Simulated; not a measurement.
Consider the formal exchange of groups at a B–C bond: `BC=C=C=S` + `COC=O` → `BC(=O)OC` + `C=C=C=S`.

Calculated with an electronic-structure code (gas phase, PBE0-D4/def2-TZVP geometries, no zero-point term in ΔE). CCSD(T)/CBS adds triple-zeta CCSD(T) − MP2 to the extrapolated MP2 energy (def2 sets, frozen cores). DFT in def2-TZVPP. B3LYP here is the variant with VWN-RPA as its local correlation; programs differ in this. One conformer a species, not always the lowest.

```csv
level,ΔE (kJ/mol),difference from CCSD(T)/CBS
LDA (SPW92),9.8,-9.6
B3LYP-D4,16.2,-3.2
r2SCAN0-D4,17.6,-1.8
BHLYP-D4,20.5,1.1
CAM-B3LYP-D4,16.6,-2.8
ωB97M-V,18.0,-1.4
PBE0,17.3,-2.1
r2SCANh,14.8,-4.6
RPA@PBE/def2-TZVPP,23.2,3.8
MP2/def2-TZVPP,24.6,5.2
CCSD(T)/CBS,19.4,0
```

Largest T1 diagnostic among the species: 0.019.

From BLYP to BHLYP (50 % exact exchange), in def2-TZVPP and without D4, ΔE moves by +8.6 kJ/mol. Leaving LDA and LC-ωPBE aside and taking each functional with its dispersion term where it has one, the values, not all of them listed here, spread over 9.5 kJ/mol, from PBE-D4 to PBE-QIDH. At CCSD(T), def2-SVP lies +4.1 kJ/mol from the extrapolated value and def2-TZVPP +1.3 kJ/mol.

CCSD(T)/CBS has its own doubt, a few kJ/mol and more with outer-core shells, so smaller differences from it don't rank the levels.

Wall-clock times of runs on species here (6 to 10 atoms): PBE0-D4/def2-TZVPP single point (4 runs), 1.7 to 2.6 s each; PBE0-D4/def2-TZVP vibrational analysis (4 runs), 55 s to 2.3 min each. They ran on 2 threads of various Arm Neoverse and Intel Xeon processors (where recorded). Some hosts were shared, and the program was a development build.
